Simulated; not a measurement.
Start from `O[C]1([GaH2])C=N1` and change one atom or group to get `NC1(O)C=N1`.

PBE0-D4/def2-TZVP geometries, multiplicity 1. Each molecule was computed in one conformer, which needn't be the lowest.

Scalar relativity is left out up to krypton.

```json
{"property": "HOMO energy (ωB97M-V/def2-TZVPP) / eV", "`O[C]1([GaH2])C=N1`": "-9.42"}
{"property": "HOMO–LUMO gap (PBE/def2-TZVPP) / eV", "`O[C]1([GaH2])C=N1`": "3.17"}
{"property": "LUMO energy (PBE/def2-TZVPP) / eV", "`O[C]1([GaH2])C=N1`": "-2.63"}
{"property": "HOMO–LUMO gap (PBE0/def2-TZVPP) / eV", "`O[C]1([GaH2])C=N1`": "5.37"}
{"property": "LUMO energy (ωB97M-V/def2-TZVPP) / eV", "`O[C]1([GaH2])C=N1`": "-0.04"}
{"property": "HOMO–LUMO gap (ωB97M-V/def2-TZVPP) / eV", "`O[C]1([GaH2])C=N1`": "9.38"}
```

Problem. Give the same properties after the change, and the shifts. (Best estimate.)

Solution. The program gave:
```tsv
property	`NC1(O)C=N1`	shift
HOMO energy (ωB97M-V/def2-TZVPP) / eV	-8.92	0.50
HOMO–LUMO gap (PBE/def2-TZVPP) / eV	3.32	0.15
LUMO energy (PBE/def2-TZVPP) / eV	-1.94	0.69
HOMO–LUMO gap (PBE0/def2-TZVPP) / eV	5.82	0.45
LUMO energy (ωB97M-V/def2-TZVPP) / eV	1.50	1.54
HOMO–LUMO gap (ωB97M-V/def2-TZVPP) / eV	10.42	1.04
```

With PBE0 the HOMO rises by 0.53 eV and the LUMO rises by 0.97 eV, so the gap widens by about 0.44 eV. PBE moves the HOMO by 0.54 eV and ωB97M-V by 0.50 eV.

Positive LUMOs are unbound, so they and the gaps depend on the basis.

Wall times of runs on species here (9 atoms): PBE0-D4/def2-TZVPP single point (2 runs), 2.8 s each; B97M-V/def2-TZVPP single point (2 runs), 9 to 9.5 s each; PBE0-D4/def2-TZVP relaxation (2 runs), 39 s to 2.2 min each; PBE0-D4/def2-TZVP vibrational analysis (2 runs), 2 to 2.2 min each. They ran on 2 to 4 threads of Arm Neoverse V1 or Arm Neoverse V2. The hosts were shared, so the times are rough. The program was a development build.
